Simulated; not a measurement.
Starting geometry of a relaxation: [SbCl4]+ (intended: SMILES [Cl][Sb+]([Cl])([Cl])[Cl]), every atom displaced at random, sigma 0.30 A.

```xyz
5

Sb     0.0734     0.0404     0.4626
Cl     1.7900    -0.8560    -1.5051
Cl     0.6309     0.2773     2.3385
Cl    -1.0662     2.1934    -1.1324
Cl    -1.4280    -1.6551    -0.1635
```
Charge +1, spin multiplicity 1.

### Question
Where does a relaxation with B3LYP (VWN5)/def2-TZVP with def2 ECPs, restricted take it?

### Answer
After 6 energy evaluations the energy has fallen by 4.05 eV and the intended bonds are there. Against the start: Newly counted as bonds: Sb1–Cl4 (2.91 → 2.26 Å). The end point (Td): minimum.

Final geometry:
```xyz
5

Sb     0.0001     0.0000     0.0001
Cl     1.7832    -0.6327    -1.2408
Cl     0.6531     0.3463     2.1386
Cl    -0.8647     1.9132    -0.8435
Cl    -1.5716    -1.6268    -0.0541
```

Bonds are judged by distance (1.2 times the sum of covalent radii, 1.32 for bridging hydrogen, 1.5 where pieces are held stiffly; atoms across a flat four-ring of two O, N, S or halogen bridges, and doubly bridged s-block atoms, are not joined).
